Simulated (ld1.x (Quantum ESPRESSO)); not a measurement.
cobalt: ultrasoft pseudisation with LDA (PZ), scalar-relativistic reference atom.

The input file (ld1.x (Quantum ESPRESSO) 7.5):

```
&input
   title='Co', zed=27., rel=1, dft='PZ', iswitch=3,
   config='[Ar] 3d7 4s1.5 4p0',
   nld=3, rlderiv=3.10, eminld=-3.0, emaxld=5.0, deld=0.02
 /
 &inputp
   pseudotype=3, tm=.true., lloc=-1, rcloc=1.35,
   nlcc=.true., rcore=0.95,
   which_augfun='PSQ', rmatch_augfun=0.85,
   file_pseudopw='Co.UPF', file_wfcaegen='ae.wfc', file_wfcncgen='nc.wfc', file_beta='beta', file_chi='chi', file_wfcusgen='us.wfc'
 /
6
4S  1  0   1.50   0.00  1.50  1.70  0.0
4S  1  0   0.00   3.00  1.50  1.70  0.0
4P  2  1   0.00   0.00  2.15  2.85  0.0
4P  2  1   0.00   0.40  2.15  2.85  0.0
3D  3  2   7.00   0.00  0.90  1.00  0.0
3D  3  2   0.00   0.15  0.90  1.00  0.0
 &test
   configts(1)='3d7 4s1.5 4p0'
 /
```

Command:

```bash
ld1.x < Co.in > Co.out
```

The program printed (shortened: banner, matrices, multipoles, cross overlaps and the repeated all-electron block are left out):

```
[... start of the log left out ...]

     --------------------- Generating US pseudopotential ---------------------

      Generating local potential from pseudized AE potential:
      Matching radius rcloc =   1.3500

      Local pseudo, rcloc= 1.355 Estimated cut-off energy=    13.30 Ry

      Computing core charge for nlcc:

       r > 0.96 : true rho core
       r < 0.96 : rho core = a sin(br)/r    a=  13.35  b=   2.63

      Integrated core pseudo-charge :   7.29
      Wfc-us  4S rcutus= 1.698  Estimated cut-off energy=    41.23 Ry
      Wfc-us  4S rcutus= 1.698  Estimated cut-off energy=    18.67 Ry
      Wfc-us  4P rcutus= 2.870  Estimated cut-off energy=     9.06 Ry
      Wfc-us  4P rcutus= 2.870  Estimated cut-off energy=    10.70 Ry
      Wfc-us  3D rcutus= 1.004  Estimated cut-off energy=   112.73 Ry
      Wfc-us  3D rcutus= 1.004  Estimated cut-off energy=   117.33 Ry

     Q pseudized with Bessel functions
     Expected ecutrho=     627.4466 due to l1=  2   l2=  2

       Warning: n=1, l=0 expected 0 nodes, found 1
       Setting wfc to zero for this iteration
       (This warning will only be printed once per wavefunction)

       Zero norm: self consistency problem; state:  2 (l=  0, j=0.0)

 %%%%%%%%%%%%%%%%%%%%%%%%%%%%%%%%%%%%%%%%%%%%%%%%%%%%%%%%%%%%%%%%%%%%%%%%%%%%%%
     Error in routine chargeps (1):
     negative rho
 %%%%%%%%%%%%%%%%%%%%%%%%%%%%%%%%%%%%%%%%%%%%%%%%%%%%%%%%%%%%%%%%%%%%%%%%%%%%%%

     stopping ...
```

The run stopped because the pseudo-density turned negative during the self-consistent test, most likely because a state had been found with a wrong node count and its wave set to zero before.

The run took about 0.61 s on one core of a shared server CPU.
